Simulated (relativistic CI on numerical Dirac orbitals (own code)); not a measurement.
## Lv³⁷⁺: q coefficients and field-shift factors

Calculated at this level of theory: Dirac-Coulomb-Breit CI, KLI orbitals optimised for each configuration, derivatives by finite differences, unscaled Slater integrals, QED left out (own radial code, finite nucleus).

Configuration list (outside the closed core [Xe] 4f14): 5d¹⁰5f, 5d¹⁰6s, 5d⁹5f², 5d¹⁰6p, 5d⁹6s², 5d⁹5f6s, 5d¹⁰6d, 5d⁹6s6p. Levels of other configurations are missing.

With x = (α/α₀)² − 1 an excitation energy changes as ω = ω₀ + qx; K = 2q/ω₀ is the relative enhancement. Terms are leading LS components, so labels can repeat. The field-shift factor is F = δν/δ⟨r²⟩ for the transition from the lowest level.

Lowest level 5d¹⁰5f ²F°5/2.

| Level | ω₀ (cm⁻¹) | q (cm⁻¹) | K | F (GHz/fm²) |
| --- | --- | --- | --- | --- |
| 5d¹⁰5f ²F°7/2 | 95122 | 80100 | 1.68 | 74 |
| 5d¹⁰6s ²S1/2 | 301236 | -2.311e+06 | -15.3 | 19900 |
| 5d¹⁰6p ²P°1/2 | 767136 | -2.209e+06 | -5.76 | 5440 |
| 5d⁹5f² ⁴F5/2 | 1729911 | -7389 | -0.00854 | 422 |
| 5d⁹5f² ⁴F3/2 | 1731568 | -2036 | -0.00235 | 425 |
| 5d⁹5f² ⁴G7/2 | 1748777 | -5604 | -0.00641 | 425 |
| 5d¹⁰6p ²P°3/2 | 1753070 | -388600 | -0.443 | 693 |
| 5d⁹5f² ²K13/2 | 1764262 | -10520 | -0.0119 | 424 |
| 5d⁹5f² ⁴H9/2 | 1770894 | -8708 | -0.00983 | 426 |
| 5d⁹5f² ⁴G5/2 | 1771870 | -5269 | -0.00595 | 431 |
| 5d⁹5f² ⁴I11/2 | 1781738 | -9580 | -0.0108 | 427 |
| 5d⁹5f² ⁴D3/2 | 1789555 | -2629 | -0.00294 | 432 |
| 5d⁹5f² ⁴G7/2 | 1794412 | -6252 | -0.00697 | 431 |
| 5d⁹5f² ⁴P1/2 | 1803288 | -2173 | -0.00241 | 434 |
| 5d⁹5f² ²H9/2 | 1810628 | -8211 | -0.00907 | 432 |
| 5d⁹5f² ⁴F7/2 | 1817635 | 70760 | 0.0779 | 492 |
| 5d⁹5f² ⁴F9/2 | 1835791 | 74740 | 0.0814 | 497 |
| 5d⁹5f² ⁴F5/2 | 1840880 | 73210 | 0.0795 | 496 |
| 5d⁹5f² ⁴K15/2 | 1842739 | 69520 | 0.0755 | 495 |
| 5d⁹5f² ²G7/2 | 1847921 | 73190 | 0.0792 | 498 |
| 5d⁹5f² ⁴H11/2 | 1850552 | 70750 | 0.0765 | 497 |
| 5d⁹5f² ⁴D5/2 | 1851805 | 9161 | 0.00989 | 467 |
| 5d⁹5f² ⁴H13/2 | 1858349 | 70160 | 0.0755 | 498 |

At this charge transitions that keep the count of f electrons are usually good to a few per cent. Terms inside the open d or f shell come out 10 to 20 % too wide with unscaled integrals. Levels that differ in their count of f electrons can be misplaced by several ten thousand cm⁻¹, since the correlation energy of f electrons is missing or only estimated; rates across such gaps can be off by orders of magnitude.
